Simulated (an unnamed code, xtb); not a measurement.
One start, two levels: Re(O)3(Me) (intended: SMILES [CH3][Re](=[O])(=[O])=[O]), flat 2D drawing taken as the geometry.

```xyz
8

Re    -0.0424     0.5932    -0.5446
O     -0.1367     1.9077    -1.7511
O      1.6544     0.2854    -1.0126
O     -1.7390     0.9010    -0.0766
C      0.0519    -0.7213     0.6620
H      0.1095    -1.5238     1.3986
H     -0.9855    -0.5331     0.9481
H      1.0876    -0.9092     0.3763
```
Charge 0, spin multiplicity 1.

With GFN2-xTB in xtb the first stationary point (minimum) lies 733.7 kJ/mol below the start; the intended bonds are there; point group C3v.

Q: What does PBE0-D3(BJ)/def2-TZVP with def2 ECPs, restricted in the unnamed code give from the same start?

A: The same connectivity: the first stationary point (minimum) lies 978.9 kJ/mol below the start; the intended bonds are there; point group C3v.
Bond lengths (Å): Re1–O2 1.696, Re1–O3 1.696, Re1–O4 1.696, Re1–C5 2.074, C5–H6 1.092, C5–H7 1.092, C5–H8 1.092; angles (°): O2–Re1–O3 112.8, O2–Re1–O4 112.8, O2–Re1–C5 105.9, O3–Re1–O4 112.8, O3–Re1–C5 105.9, O4–Re1–C5 105.9, Re1–C5–H6 109.0, Re1–C5–H7 109.0, Re1–C5–H8 109.0, H6–C5–H7 109.9, H6–C5–H8 109.9, H7–C5–H8 109.9. The run left the plane of its flat start without a push: numerical noise or an electronic solution of lower symmetry broke it. Spin–orbit coupling is left out, which matters for heavy atoms. Bonds are judged by distance (1.2 times the sum of covalent radii, 1.32 for bridging hydrogen, 1.5 where pieces are held stiffly; atoms across a flat four-ring of two O, N, S or halogen bridges, and doubly bridged s-block atoms, are not joined).
